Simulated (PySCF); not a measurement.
Al2(mu-Cl)2(OH)4 (Al2Cl2H4O4), SMILES [Cl][Al]([OH])[OH].[OH][Al]([OH])[Cl] (of the two monomers; the molecule is their bridged dimer), neutral, multiplicity 1.

Coordinates come from a B3LYP-D3(BJ)/def2-SVP optimisation. The isomer is the one that the SMILES or the coordinates give; other isomers of the formula were not compared. Other conformers were not sampled.

These are PySCF with PBE/def2-TZVP values and carry that method's errors.

Symmetry labels are those of the subgroup C2h that the program uses (full group C2h).

Computed valence orbital energies around the gap with their symmetry:
```csv
orbital,symmetry,energy (eV)
HOMO−7,Ag,-8.01
HOMO−6,Bu,-8.00
HOMO−5,Ag,-7.97
HOMO−4,Bu,-7.72
HOMO−3,Au,-7.69
HOMO−2,Bg,-7.41
HOMO−1,Au,-7.32
HOMO,Bg,-7.16
LUMO,Ag,-1.23
LUMO+1,Bu,-0.58
LUMO+2,Bu,0.25
LUMO+3,Au,0.46
```
